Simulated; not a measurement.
Start from `[NH2][AlH][CH2][SiH3]` and change one atom or group to get `[SiH3][CH2][AlH][CH2]Cl`.

PBE0-D4/def2-TZVP geometries, multiplicity 1. Each molecule was computed in one conformer, which needn't be the lowest.

| property | `[NH2][AlH][CH2][SiH3]` |
| --- | --- |
| HOMO–LUMO gap (B3LYP/def2-TZVPP) / eV | 6.65 |
| HOMO energy (PBE/def2-TZVPP) / eV | -6.14 |
| LUMO energy (ωB97M-V/def2-TZVPP) / eV | 1.18 |
| HOMO energy (B3LYP/def2-TZVPP) / eV | -7.25 |
| size of the dipole moment (ωB97M-V/def2-TZVPP) / D | 0.94 |
| HOMO–LUMO gap (PBE/def2-TZVPP) / eV | 4.98 |

Q: Give the same properties after the change, and the shifts. (Best estimate.)

A: The calculation gave: 
| property | `[SiH3][CH2][AlH][CH2]Cl` | shift |
| --- | --- | --- |
| HOMO–LUMO gap (B3LYP/def2-TZVPP) / eV | 6.79 | 0.14 |
| HOMO energy (PBE/def2-TZVPP) / eV | -6.67 | -0.53 |
| LUMO energy (ωB97M-V/def2-TZVPP) / eV | 0.95 | -0.23 |
| HOMO energy (B3LYP/def2-TZVPP) / eV | -7.70 | -0.45 |
| size of the dipole moment (ωB97M-V/def2-TZVPP) / D | 0.90 | -0.04 |
| HOMO–LUMO gap (PBE/def2-TZVPP) / eV | 5.10 | 0.12 |

With PBE0 the HOMO falls by 0.43 eV and the LUMO falls by 0.28 eV, so the gap widens by about 0.15 eV. PBE moves the HOMO by -0.53 eV and ωB97M-V by -0.23 eV. Dipoles are sizes alone; their direction can turn.

B3LYP here is the variant with VWN-RPA as its local correlation; programs differ in this.

Positive LUMOs are unbound, so they and the gaps depend on the basis.

Wall-clock times of runs on species here (12 to 13 atoms): PBE0-D4/def2-TZVPP single point (2 runs), 1.6 to 3.6 s each; B97M-V/def2-TZVPP single point, 6 s; wB97M-V/def2-TZVPP single point (2 runs), 5.5 to 10 s each; PBE0-D4/def2-TZVP relaxation (2 runs), 60 s to 1.9 min each; PBE0-D4/def2-TZVP vibrational analysis, 2.4 min. They ran on 4 threads of AMD EPYC 9R45 or virtual AMD Turin. The hosts were shared with other jobs. The program was a development build.
